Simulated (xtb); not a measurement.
acetone (C₃H₆O), singlet, geometry from GFN2-xTB. Base run: GFN2-xTB (xtb).

Input for xtb:
```
$ xtb mol.xyz --gfn 2 --json

# file mol.xyz
10

O     -0.00202356     0.00502782     1.40163302
C     -0.00028613     0.00071094     0.19819253
C     -0.00598572     1.26596943    -0.62421820
C      0.00777494    -1.27041500    -0.61510003
H      0.00018810     2.13672408     0.02569315
H     -0.00028442    -2.13648476     0.04102096
H     -0.89240581     1.29081337    -1.25420279
H      0.86770223     1.28962202    -1.27163889
H      0.89601009    -1.29976872    -1.24232811
H     -0.86404026    -1.29872071    -1.26485435
```

Variants of this job, named by their change:

```tsv
change	ΔE vs base (kJ/mol)	HOMO-LUMO gap (eV)	dipole (D)	G_solv (kcal/mol)	SCF cycles
base	0.00	4.10	3.42	-	10
etemp = 5000	-1.43	4.11	3.42	-	10
alpb = thf	-23.68	4.11	3.90	-6.31	10
gbsa = methanol	-21.20	4.11	4.01	-5.98	10
acc = 0.0001	0.00	4.10	3.42	-	15
```

ALPB and GBSA are two models with their own fitted parameters for each solvent, which aren't always the measured dielectric constant.
